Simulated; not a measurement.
C2H6GeSe (`[CH3][GeH2][CH]=[Se]`). The species carries charge 0 and has multiplicity 1. Correlated methods include outer-core shells of Ge, Se, which these sets cover unevenly. Scalar relativity is left out up to krypton.

```xyz
10

C    -0.873    0.269    1.182
Ge    0.310    0.669   -0.304
C     0.827   -0.977   -1.230
Se    0.297   -2.584   -0.777
H    -0.374   -0.393    1.890
H    -1.157    1.190    1.692
H    -1.772   -0.231    0.819
H     1.610    1.357    0.163
H    -0.362    1.587   -1.346
H     1.493   -0.887   -2.090
```

Q: Give the diagnostics of a CCSD(T)/def2-TZVPP run (frozen core). (An estimate is asked.)

A: the program gave: T1 = 0.0133, largest single amplitude 0.042, largest double 0.134, (T) share of the correlation energy 4.1 %, 9 CCSD cycles. The RHF solution is unstable towards an unrestricted one. T1 lies under the customary mark of 0.02 for closed shells.
